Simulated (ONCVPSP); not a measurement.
## Building the ONCV potential for silver (PBEsol, scalar-relativistic).

The input file (ONCVPSP 4.0.1):

```
# ATOM AND REFERENCE CONFIGURATION
# atsym  z   nc   nv     iexc    psfile
  Ag 47.00    6    4  -116133      upf
#
#   n    l    f
    1    0    2.00
    2    0    2.00
    2    1    6.00
    3    0    2.00
    3    1    6.00
    3    2   10.00
    4    0    2.00
    4    1    6.00
    4    2   10.00
    5    1    1.00
#
# PSEUDOPOTENTIAL AND OPTIMIZATION
# lmax
    2
#
#   l,   rc,      ep,       ncon, nbas, qcut
    0    0.95    0.00    5    8    7.80
    1    1.65    0.00    4    8    6.80
    2    1.40    0.00    4    8    9.30
#
# LOCAL POTENTIAL
# lloc, lpopt,  rc(5),   dvloc0
    4    2    0.75    0.00
#
# VANDERBILT-KLEINMAN-BYLANDER PROJECTORs
# l, nproj, debl
    0    2    3.80
    1    2    1.70
    2    1    2.70
#
# MODEL CORE CHARGE
# icmod, fcfact, rcfact
    3    3.75    1.65
#
# LOG DERIVATIVE ANALYSIS
# epsh1, epsh2, depsh
   -5.00    5.00    0.04
#
# OUTPUT GRID
# rlmax, drl
    6.00    0.01
#
# TEST CONFIGURATIONS
# ncnf
    4
# nvcnf
#   n    l    f
    5
    4    0    2.00
    4    1    6.00
    4    2   10.00
    5    1    0.00
    5    0    1.00
#
    4
    4    0    2.00
    4    1    6.00
    4    2   10.00
    5    1    0.00
#
    4
    4    0    2.00
    4    1    6.00
    4    2    9.00
    5    1    0.00
#
    4
    4    0    2.00
    4    1    6.00
    4    2    8.00
    5    1    0.00
#
```

Command:

```bash
oncvpsp.x < Ag.dat > Ag.out
```

Resulting log (shortened: citation, most of the input echo, consistency checks and plot data are left out):

```
ONCVPSP  (Optimized Norm-Conservinng Vanderbilt PSeudopotential)
scalar-relativistic version 4.0.1

#   n    l    f        energy (Ha)
    1    0    2.00    -9.3043053E+02
    2    0    2.00    -1.3706163E+02
    2    1    6.00    -1.2297007E+02
    3    0    2.00    -2.5177094E+01
    3    1    6.00    -2.0549529E+01
    3    2   10.00    -1.3246366E+01
    4    0    2.00    -3.5648083E+00
    4    1    6.00    -2.2257545E+00
    4    2   10.00    -3.4746835E-01
    5    1    1.00    -6.1710571E-02

Reference configufation results
  iterations    32
  all-electron total energy (Ha)   -5.31335913D+03

Begin loop to  construct optimized pseudo wave functions
and semi-local pseudopoentials for all angular momenta

   Wellstate for l =  0  n =  5
     eigenvalue =   0.2352
     asymptotic potential =   0.7352
     half-point radius =  2.1019

Calculating optimized projector #   1

 for l=   0

    Fraction of norm inside rc  0.584268
    Optimizing pswf for qcut=   7.79 a_B^-1,  ecut=  30.33 Ha
    Residual kinetic energy error=  1.43D-02 Ha

    Energy error per electron        Cutoff
         Ha          eV             Ha
         0.01000     0.27211       32.01
         0.00100     0.02721       98.42
         0.00010     0.00272      137.52
         0.00001     0.00027      158.54

Calculating optimized projector #   2

 for l=   0

    Fraction of norm inside rc  0.063942
    Optimizing pswf for qcut=   7.79 a_B^-1,  ecut=  30.33 Ha
    Residual kinetic energy error=  5.54D-03 Ha

    Energy error per electron        Cutoff
         Ha          eV             Ha
         0.01000     0.27211       27.17
         0.00100     0.02721      110.05
         0.00010     0.00272      227.49
         0.00001     0.00027      261.10

Calculating optimized projector #   1

 for l=   1

    Fraction of norm inside rc  0.945250
    Optimizing pswf for qcut=   6.80 a_B^-1,  ecut=  23.13 Ha
    Residual kinetic energy error=  2.70D-05 Ha

    Energy error per electron        Cutoff
         Ha          eV             Ha
         0.01000     0.27211       14.92
         0.00100     0.02721       18.54
         0.00010     0.00272       21.65
         0.00001     0.00027       30.50

Calculating optimized projector #   2

 for l=   1

    Fraction of norm inside rc  0.018424
    Optimizing pswf for qcut=   6.80 a_B^-1,  ecut=  23.13 Ha
    Residual kinetic energy error=  1.53D-06 Ha

    Energy error per electron        Cutoff
         Ha          eV             Ha
         0.01000     0.27211        8.94
         0.00100     0.02721       13.71
         0.00010     0.00272       17.55
         0.00001     0.00027       20.59

Calculating optimized projector #   1

 for l=   2

    Fraction of norm inside rc  0.589373
    Optimizing pswf for qcut=   9.31 a_B^-1,  ecut=  43.30 Ha
    Residual kinetic energy error=  9.73D-06 Ha

    Energy error per electron        Cutoff
         Ha          eV             Ha
         0.01000     0.27211       25.43
         0.00100     0.02721       32.60
         0.00010     0.00272       38.09
         0.00001     0.00027       44.03

Construct Vanderbilt / Kleinmman-Bylander projectors

B matrix Hermiticity error, ll=   0
   1   2    7.5825E-04

  Orthonormal projector coefficients  3.1329E+01  8.1001E+00

B matrix Hermiticity error, ll=   1
   1   2    1.3860E-04

  Orthonormal projector coefficients  9.6077E+00  1.3959E+00

Model core correction analysis
  based on d2Exc/dn_idn_j

d2excae - all-electron derivatives

   -3.312629D-02   -2.971494D-02   -1.869889D-02   -5.844913D-04
   -2.971510D-02   -2.779211D-02   -1.925951D-02   -6.385967D-04
   -1.869912D-02   -1.925963D-02   -1.865636D-02   -3.183437D-03
   -5.844816D-04   -6.384883D-04   -3.180940D-03   -3.400873D-02

d2excps - pseudofunction derivatives with no core correction

   -3.847855D-02   -3.391414D-02   -2.117339D-02   -6.927288D-04
   -3.391438D-02   -3.157328D-02   -2.083903D-02   -7.644484D-04
   -2.117375D-02   -2.083918D-02   -1.967691D-02   -3.224402D-03
   -6.927252D-04   -7.643478D-04   -3.221907D-03   -3.401213D-02

rms 2nd derivative error    2.456471E-03

rmatch, rhocmatch    0.6078   26.6182

Teter function model core charge with specified parameters

d2excps - pseudofunction derivatives with core correction

   -2.937526D-02   -2.607288D-02   -1.752657D-02   -4.910074D-04
   -2.607297D-02   -2.423621D-02   -1.777082D-02   -5.658895D-04
   -1.752667D-02   -1.777083D-02   -1.821736D-02   -3.147207D-03
   -4.909889D-04   -5.657754D-04   -3.144711D-03   -3.400626D-02

rms 2nd derivative error    1.946944E-03

Pseudoatom total energy -147.668333

Diagnostic tests using Vanderbilt-Kleinman-Bylander pseudopotentials
  1 or more projectors used as specified by nproj input data

   l    rcore       rmatch      e in        delta e   norm test  slope test

   0   0.9519703   0.9808742  -3.5648083  -0.0000866   1.0002215   1.0002866
   0   0.9519703   0.9808742   0.2351917  -0.0000022   1.0006711   1.0006711

   1   1.6505840   1.7006993  -2.2257545   0.0000017   1.0001797   1.0001785
   1   1.6505840   1.7006993  -0.0617106   0.0000021   1.0000487   1.0000404

   2   1.4044043   1.4470450  -0.3474684  -0.0000023   1.0000005   1.0000119

 Testing for bound ghosts
   n   l    E NL Schr. Eq   E Basis Diag.   E Cutoff

   1   0       -3.564895       -3.564091    288.74

   2   1       -2.225753       -2.225742    111.80
   3   1       -0.061709        0.078142    111.80

   3   2       -0.347471       -0.341731    130.75

 Testing for highly-localized positive-energy ghosts
       l    <radius>/rc     E Basis Diag.   E Cutoff

       0        0.722368        8.374968    288.74  WARNING - GHOST(+)

Test configuration 0

   n   l     f        eae           eps        diff
   1   0  2.0000 -930.43052962
   2   0  2.0000 -137.06162921
   2   1  6.0000 -122.97006528
   3   0  2.0000  -25.17709417
   3   1  6.0000  -20.54952927
   3   2 10.0000  -13.24636562
   4   0  2.0000   -3.56480828   -3.56489484   -8.66D-05
   4   1  6.0000   -2.22575449   -2.22575278    1.72D-06
   4   2 10.0000   -0.34746835   -0.34747063   -2.28D-06
   5   1  1.0000   -0.06171057   -0.06170850    2.07D-06

    Total energies and differences
      AE_ref= -5.31335913D+03  AE_tst= -5.31335913D+03  dif=  0.00D+00
      PS_ref= -1.47668333D+02  PS_tst= -1.47668333D+02  dif= -2.27D-13
      PSP excitation error=  2.27D-13

Test configuration 1

   n   l     f        eae           eps        diff
   1   0  2.0000 -930.35701219
   2   0  2.0000 -136.99047868
   2   1  6.0000 -122.89883150
   3   0  2.0000  -25.10483980
   3   1  6.0000  -20.47729013
   3   2 10.0000  -13.17436085
   4   0  2.0000   -3.49003526   -3.49012174   -8.65D-05
   4   1  6.0000   -2.15033603   -2.15038275   -4.67D-05
   4   2 10.0000   -0.27389483   -0.27389785   -3.02D-06
   5   0  1.0000   -0.16247501   -0.16246621    8.80D-06

    Total energies and differences
      AE_ref= -5.31335913D+03  AE_tst= -5.31350355D+03  dif= -1.44D-01
      PS_ref= -1.47668333D+02  PS_tst= -1.47812769D+02  dif= -1.44D-01
      PSP excitation error=  1.88D-05

Test configuration 2

   n   l     f        eae           eps        diff
   1   0  2.0000 -930.65753480
   2   0  2.0000 -137.28676295
   2   1  6.0000 -123.19535569
   3   0  2.0000  -25.40264045
   3   1  6.0000  -20.77507942
   3   2 10.0000  -13.47176177
   4   0  2.0000   -3.79194555   -3.79212771   -1.82D-04
   4   1  6.0000   -2.45351131   -2.45357931   -6.80D-05
   4   2 10.0000   -0.57486795   -0.57487052   -2.56D-06

    Total energies and differences
      AE_ref= -5.31335913D+03  AE_tst= -5.31321889D+03  dif=  1.40D-01
      PS_ref= -1.47668333D+02  PS_tst= -1.47528062D+02  dif=  1.40D-01
      PSP excitation error= -2.60D-05

Test configuration 3

   n   l     f        eae           eps        diff
   1   0  2.0000 -931.19350190
   2   0  2.0000 -137.82685710
   2   1  6.0000 -123.73515024
   3   0  2.0000  -25.94045598
   3   1  6.0000  -21.31289659
   3   2 10.0000  -14.01008475
   4   0  2.0000   -4.31787903   -4.31761212    2.67D-04
   4   1  6.0000   -2.97330117   -2.97311854    1.83D-04
   4   2  9.0000   -1.06154441   -1.06141763    1.27D-04

    Total energies and differences
      AE_ref= -5.31335913D+03  AE_tst= -5.31240622D+03  dif=  9.53D-01
      PS_ref= -1.47668333D+02  PS_tst= -1.46715376D+02  dif=  9.53D-01
      PSP excitation error= -4.64D-05

Test configuration 4

psatom: WARNING lschvkbb convergence error n,l,iter=   3   1   3
ea(ii),et,emin,emax -6.170850E-02 -6.787935E-02 -6.787935E-02 -6.787935E-02
run_config: WARNING for fully non-local PS atom, stg. 1
 WARNING no output for configuration 5
```

The run took about 4.8 s on one core of a shared server CPU.
